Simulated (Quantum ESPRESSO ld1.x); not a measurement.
Input file for ld1.x (Quantum ESPRESSO 7.5):

```
 &input
    zed=84.0,
    iswitch=1,
    rel=2,
    dft='BLYP',
    config='[Ne] 3s2 3p5',
    rel_dist='average',
    verbosity='high',
    lsmall=.true.,
    prefix='ld1',
    max_out_wfc=37,
    file_charge='ld1.rho',
 /
```

Command: `OMP_NUM_THREADS=1 ld1.x < ld1.in > ld1.out`

Output (excerpt):

```
     Program LD1 v.7.5 starts

     --------------------------- All-electron run ----------------------------

     dirac relativistic calculation

     atomic number is 84.00
     dft =BLYP   lsd =0 sic =0 latt =0  beta=0.20 tr2=1.0E-14
     Exchange-correlation= BLYP
                           (   1   3   1   3   0   0   0)
     mesh =2131 r(mesh) = 100.40211 a.u. xmin = -8.00 dx = 0.00800
     1 Ry =  13.60569312 eV, c = 137.03599908

     n l j   nl                  e(Ry)          e(Ha)          e(eV)
     Spin orbit split results
     1 0 0.5 1S 1( 2.00)   -7255.778240861   -3627.889120430 -98719.8921136
     2 0 0.5 2S 1( 2.00)   -1632.284380398    -816.142190199 -22208.3603692
     2 1 0.5 2P 1( 2.00)   -1588.556207911    -794.278103955 -21613.4082735
     2 1 1.5 2P 1( 4.00)   -1404.643105998    -702.321552999 -19111.1430475
     3 0 0.5 3S 1( 2.00)    -645.206256887    -322.603128444  -8778.4783322
     3 1 0.5 3P 1( 1.67)    -628.790433256    -314.395216628  -8555.1296736
     3 1 1.5 3P 1( 3.33)    -580.194210579    -290.097105290  -7893.9443809
     Averaged results
     1 0     1S 1( 2.00)   -7255.778240861   -3627.889120430 -98719.8921136
     2 0     2S 1( 2.00)   -1632.284380398    -816.142190199 -22208.3603692
     2 1     2P 1( 6.00)   -1465.947473302    -732.973736651 -19945.2314562
     3 0     3S 1( 2.00)    -645.206256887    -322.603128444  -8778.4783322
     3 1     3P 1( 5.00)    -596.392951472    -298.196475736  -8114.3394784

     final scf error:  9.4E-16 reached in  22 iterations

     Etot =  -34010.478415 Ry,  -17005.239207 Ha, -462736.132277 eV

     Ekin =   41481.077153 Ry,   20740.538577 Ha,  564378.806159 eV
     Encl =  -78365.295921 Ry,  -39182.647961 Ha,-1066214.167800 eV
     Eh   =    3287.447680 Ry,    1643.723840 Ha,   44728.004290 eV
     Exc  =    -413.707326 Ry,    -206.853663 Ha,   -5628.774926 eV

     normalization and overlap integrals

     s(1S/1S) =  1.000000  <r> =   0.0155  <r2> =    0.0003  r(max) =   0.0094
     LC norm =  0.89651692 + SC norm =  0.10348308 =  1.00000000
     s(2S/2S) =  1.000000  <r> =   0.0641  <r2> =    0.0049  r(max) =   0.0549
     LC norm =  0.97563785 + SC norm =  0.02436215 =  1.00000000
     s(2P/2P) =  1.000000  <r> =   0.0524  <r2> =    0.0034  r(max) =   0.0408
     LC norm =  0.97565996 + SC norm =  0.02434004 =  1.00000000
     s(2P/2P) =  1.000000  <r> =   0.0613  <r2> =    0.0046  r(max) =   0.0479
     LC norm =  0.97862351 + SC norm =  0.02137649 =  1.00000000
     s(3S/3S) =  1.000000  <r> =   0.1573  <r2> =    0.0284  r(max) =   0.1491
     LC norm =  0.99057761 + SC norm =  0.00942239 =  1.00000000
     s(3P/3P) =  1.000000  <r> =   0.1472  <r2> =    0.0253  r(max) =   0.1388
     LC norm =  0.99066706 + SC norm =  0.00933294 =  1.00000000
     s(3P/3P) =  1.000000  <r> =   0.1608  <r2> =    0.0299  r(max) =   0.1528
     LC norm =  0.99145703 + SC norm =  0.00854297 =  1.00000000

     LC charge = 16.54724724 + SC charge =  0.45275276 = 17.00000000

     ------------------------ End of All-electron run ------------------------
```

Run on one thread of a shared host, so times are rough (Intel(R) Xeon(R) Processor @ 2.60GHz): 0.45 s of CPU time, 0.91 s wall, 22 iterations on 2131 mesh points.
